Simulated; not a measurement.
`[SiH3][O][Zn][O][SiH3]` + `C/N=C\N` → `C/N=C/N[SiH3]` + `[OH][Zn][O][SiH3]`  (ligand exchange at the Si–O bond)

Isolated molecules relaxed with PBE0-D4/def2-TZVP; ΔE leaves out vibrations. CBS: MP2 limit from def2 TZ/QZ plus the TZ coupled-cluster correction, frozen cores. Double bonds are as drawn, so ΔE can hold a change between cis and trans. Functionals use def2-TZVPP. B3LYP here is the variant with VWN-RPA as its local correlation; programs differ in this. Scalar relativity is left out up to krypton. Each species was taken in one conformer, which may not be the lowest.

| level | ΔE (kJ/mol) | difference from CCSD(T)/CBS |
| --- | --- | --- |
| PBE-D4 | 32.2 | -11.0 |
| B3LYP-D4 | 41.5 | -1.7 |
| ωB97M-V | 41.4 | -1.8 |
| B2PLYP | 44.7 | 1.5 |
| PBE | 34.3 | -8.9 |
| B3LYP | 44.7 | 1.5 |
| HF/def2-TZVPP | 61.1 | 17.9 |
| MP2/def2-TZVPP | 42.0 | -1.2 |
| SCS-MP2/def2-TZVPP | 45.5 | 2.3 |
| CCSD/def2-TZVPP | 46.2 | 3.0 |
| CCSD(T)/def2-TZVPP | 43.6 | 0.4 |
| HF/def2-QZVPP | 62.1 | 18.9 |
| MP2/def2-QZVPP | 42.1 | -1.1 |
| SCS-MP2/def2-QZVPP | 45.6 | 2.4 |
| HF/CBS(def2) | 62.2 | 19.0 |
| MP2/CBS(def2) | 41.6 | -1.6 |
| CCSD(T)/CBS | 43.2 | 0 |

Largest T1 diagnostic among the species: 0.016.

The D4 term adds −3.2 kJ/mol with B3LYP and −1.9 kJ/mol with PBE0; it sums over pairs of atoms, weighted by their polarisabilities, and B3LYP, whose exchange is more repulsive, gets the larger term. From PBE to PBE0 (25 % exact exchange), in def2-TZVPP and without D4, ΔE moves by +6.1 kJ/mol. In def2-TZVPP, CCSD(T) changes the Hartree–Fock value by −17.5 kJ/mol (the triples alone add −2.6 kJ/mol) and MP2 changes it by −19.1 kJ/mol.

CCSD(T)/CBS has its own doubt, a few kJ/mol, so smaller differences from it don't rank the levels.

Wall times of runs on species here (8 to 13 atoms): PBE-D4/def2-TZVPP single point (4 runs), 1.6 to 7.5 s each on 2 to 4 threads, plus one NVIDIA H100 GPU for one of the runs; CCSD(T)/def2-TZVPP single point (2 runs), 33 s to 3.7 min each on 2 to 4 threads. They ran on various AMD EPYC, Arm Neoverse and Intel Xeon processors. The hosts and some GPUs were shared, and the program was a development build.
